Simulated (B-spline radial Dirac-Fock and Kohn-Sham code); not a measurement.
## Core and valence levels of Bk²⁺

System: berkelium as Bk²⁺, configuration 1s2 2s2 2p6 3s2 3p6 3d10 4s2 4p6 4d10 4f14 5s2 5p6 5d10 5f9 6s2 6p6, inside a Watson sphere of charge -2 and radius 2.7 Å (a model of the Madelung potential; inside it an electron's potential energy is raised by 10.7 eV); nuclear rms radius 5.8153 fm (A = 247).

The run's input, task.json:

```json
{"items": [{
  "Z": 97,
  "q": 2,
  "cfg": [[1, 0, 2], [2, 0, 2], [2, 1, 6], [3, 0, 2], [3, 1, 6], [3, 2, 10], [4, 0, 2], [4, 1, 6], [4, 2, 10], [4, 3, 14], [5, 0, 2], [5, 1, 6], [5, 2, 10], [5, 3, 9], [6, 0, 2], [6, 1, 6]],
  "A": 247,
  "rrms": 5.8153,
  "watson": [-2, 2.7],
  "do": ["binding"]
}]}
```

Launch: `python xray_run.py task.json out`

These are calculated numbers from a B-spline atomic structure program; the model is Dirac-Fock (average of configuration) total-energy differences with a finite nucleus, the Breit interaction including its frequency dependence, and self-energy and vacuum-polarisation corrections. Correlation energy is missing from these numbers. Energies are counted from the vacuum level.

All terms are in eV, carry their sign (relaxation lowers the binding energy) and add up to the binding energy; ⟨r⟩ is the mean radius of the orbital in the initial state.

| subshell | −ε (Koopmans) | relaxation | Breit | QED | binding energy | ⟨r⟩ (bohr) |
| --- | --- | --- | --- | --- | --- | --- |
| K | 132557.6 | -111.46 | -578.38 | -309.88 | 131557.9 | 0.013 |
| L1 | 25469.2 | -67.54 | -73.84 | -53.13 | 25274.7 | 0.052 |
| L2 | 24580.5 | -73.75 | -122.33 | -5.60 | 24378.8 | 0.042 |
| L3 | 19579.0 | -66.57 | -62.41 | -7.27 | 19442.8 | 0.053 |
| M1 | 6629.1 | -39.52 | -14.96 | -12.48 | 6562.1 | 0.136 |
| M2 | 6223.9 | -41.27 | -25.15 | -1.71 | 6155.7 | 0.127 |
| M3 | 5044.5 | -37.28 | -11.97 | -2.01 | 4993.2 | 0.147 |
| M4 | 4414.7 | -41.20 | -10.88 | 0.82 | 4363.4 | 0.126 |
| M5 | 4184.6 | -39.93 | -7.21 | 0.26 | 4137.7 | 0.132 |
| N1 | 1789.9 | -19.79 | -3.56 | -3.39 | 1763.2 | 0.293 |
| N2 | 1603.0 | -20.02 | -6.09 | -0.39 | 1576.4 | 0.291 |
| N3 | 1283.5 | -17.90 | -2.48 | -0.49 | 1262.7 | 0.328 |
| N4 | 987.7 | -18.31 | -1.91 | 0.24 | 967.7 | 0.322 |
| N5 | 929.7 | -17.70 | -1.01 | 0.10 | 911.1 | 0.333 |
| N6 | 539.6 | -18.81 | -0.14 | 0.23 | 520.9 | 0.318 |
| N7 | 524.0 | -18.46 | 0.27 | 0.17 | 506.0 | 0.324 |
| O1 | 423.9 | -8.92 | -0.84 | -0.87 | 413.2 | 0.606 |
| O2 | 346.2 | -8.57 | -1.39 | -0.08 | 336.1 | 0.627 |
| O3 | 266.5 | -7.29 | -0.47 | -0.10 | 258.7 | 0.704 |
| O4 | 150.0 | -6.32 | -0.26 | 0.06 | 143.5 | 0.779 |
| O5 | 137.8 | -5.92 | -0.08 | 0.03 | 131.8 | 0.806 |
| O6,7 | 13.22 | -3.03 | 0.09 | 0.03 | 10.30 | 1.223 |
| P1 | 68.32 | -1.85 | -0.16 | -0.18 | 66.13 | 1.355 |
| P2 | 43.29 | -1.54 | -0.23 | -0.01 | 41.51 | 1.496 |
| P3 | 29.77 | -0.97 | -0.06 | -0.01 | 28.73 | 1.748 |

For the deepest level, K (1s), the Breit terms make up -0.440 % of the binding energy, QED -0.236 % and orbital relaxation -0.085 %.

Spin-orbit splittings: 2p 4936.1 eV, 3p 1162.5 eV, 3d 225.7 eV, 4p 313.8 eV, 4d 56.60 eV, 4f 14.89 eV, 5p 77.47 eV, 5d 11.68 eV.
